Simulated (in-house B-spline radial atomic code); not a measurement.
Orbital energies and mean radii along the 24-electron series, configuration [Ar] 3d6. The effective charge is n√(-2ε), a non-relativistic measure. Computed with an all-electron radial atomic-structure program (B-spline basis): Dirac-Hartree-Fock, average of the configuration, finite nuclei.

| ion | Z | energy of 2p1/2 (Eh) | mean radius of 2p1/2 (bohr) | energy of 3d3/2 (Eh) | mean radius of 3d3/2 (bohr) | energy of 2s1/2 (Eh) | mean radius of 2s1/2 (bohr) | energy of 3p3/2 (Eh) | mean radius of 3p3/2 (bohr) | effective charge of 2p1/2 |
| --- | --- | --- | --- | --- | --- | --- | --- | --- | --- | --- |
| Ta49+ | 73 | -518.75 | 0.064586 | -164.73 | 0.17176 | -538.2 | 0.077894 | -176.7 | 0.1982 | 64.421 |
| W50+ | 74 | -537.47 | 0.063375 | -171.01 | 0.16875 | -557.34 | 0.07651 | -183.2 | 0.19488 | 65.573 |
| Re51+ | 75 | -556.63 | 0.062193 | -177.41 | 0.16584 | -576.92 | 0.07516 | -189.83 | 0.19167 | 66.731 |
| Os52+ | 76 | -576.21 | 0.061039 | -183.93 | 0.16303 | -596.94 | 0.073843 | -196.57 | 0.18855 | 67.895 |
| Ir53+ | 77 | -596.25 | 0.059912 | -190.58 | 0.1603 | -617.41 | 0.072556 | -203.44 | 0.18553 | 69.065 |
| Pt54+ | 78 | -616.73 | 0.058812 | -197.34 | 0.15765 | -638.34 | 0.0713 | -210.44 | 0.18259 | 70.241 |
| Au55+ | 79 | -637.68 | 0.057736 | -204.23 | 0.15509 | -659.74 | 0.070072 | -217.55 | 0.17974 | 71.425 |
| Hg56+ | 80 | -659.1 | 0.056683 | -211.24 | 0.1526 | -681.62 | 0.068872 | -224.79 | 0.17697 | 72.614 |
| Tl57+ | 81 | -681.01 | 0.055654 | -218.37 | 0.15018 | -703.99 | 0.067698 | -232.15 | 0.17428 | 73.811 |
| Pb58+ | 82 | -703.4 | 0.054646 | -225.63 | 0.14783 | -726.85 | 0.066549 | -239.64 | 0.17167 | 75.015 |
| Bi59+ | 83 | -726.3 | 0.05366 | -233.01 | 0.14555 | -750.23 | 0.065425 | -247.25 | 0.16912 | 76.226 |
| Po60+ | 84 | -749.72 | 0.052693 | -240.51 | 0.14333 | -774.13 | 0.064324 | -254.99 | 0.16664 | 77.445 |
| At61+ | 85 | -773.66 | 0.051745 | -248.14 | 0.14117 | -798.56 | 0.063245 | -262.85 | 0.16423 | 78.672 |

**Question.** How does the screening of 2p1/2 change?

**Answer.** Z less the effective charge goes from 8.58 at Z = 73 to 6.33 at Z = 85; as the effective charge is taken from the energy by the non-relativistic formula, relativistic binding enters this too.

Timing: 13 timed runs behind this took 0.46 to 0.9 s of wall time each (median 0.58 s), on one thread (processor not recorded).
